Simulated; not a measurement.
Consider the redistribution: `C[Si](N)(O)Br` + `CO[SiH](Cl)OC` → `CO[Si](C)(O)Br` + `CO[SiH](N)Cl`.

Isolated molecules relaxed with PBE0-D4/def2-TZVP; ΔE leaves out vibrations. CBS: MP2 limit from def2 TZ/QZ plus the TZ coupled-cluster correction, frozen cores. Functionals use def2-TZVPP. For Br outer-core shells are correlated without core-valence functions, which leaves a few kJ/mol of doubt a bond. Scalar relativity is left out up to krypton. Each species was taken in one conformer, which may not be the lowest.

Problem. Is it downhill or uphill in electronic energy at CCSD(T)/CBS, and by how much? (Estimate.)

Solution. Computed: Downhill: ΔE = -4.1 kJ/mol.

Problem. What do these levels give: PBE-D4, r2SCAN-D4, PBE0-D4, ωB97X-V, PBE, PBE0, MP2/def2-TZVPP, SCS-MP2/def2-TZVPP, CCSD(T)/def2-TZVPP, MP2/def2-QZVPP, HF/CBS(def2), CCSD/CBS(def2)? (An estimate is asked.)

Solution. The program gave: PBE-D4 -3.8, r2SCAN-D4 -2.8, PBE0-D4 -3.8, ωB97X-V -4.6, PBE -3.0, PBE0 -3.0, MP2/def2-TZVPP -4.9, SCS-MP2/def2-TZVPP -3.9, CCSD(T)/def2-TZVPP -4.7, MP2/def2-QZVPP -4.4, HF/CBS(def2) -1.2, CCSD/CBS(def2) -3.7 kJ/mol.

Largest T1 diagnostic among the species: 0.011.

In def2-TZVPP, CCSD(T) changes the Hartree–Fock value by −3.2 kJ/mol (the triples alone add −0.4 kJ/mol) and MP2 changes it by −3.3 kJ/mol.

Wall-clock times of runs on species here (11 to 13 atoms): PBE-D4/def2-TZVPP single point (4 runs), 2.6 to 23 s each on 2 to 4 threads, plus one NVIDIA H100 GPU for 2 of the runs; PBE0-D4/def2-TZVP vibrational analysis, 2.7 min on 4 threads. They ran on AMD EPYC 7R13 or Arm Neoverse V1. The hosts and some GPUs were shared with other jobs. The program was a development build.
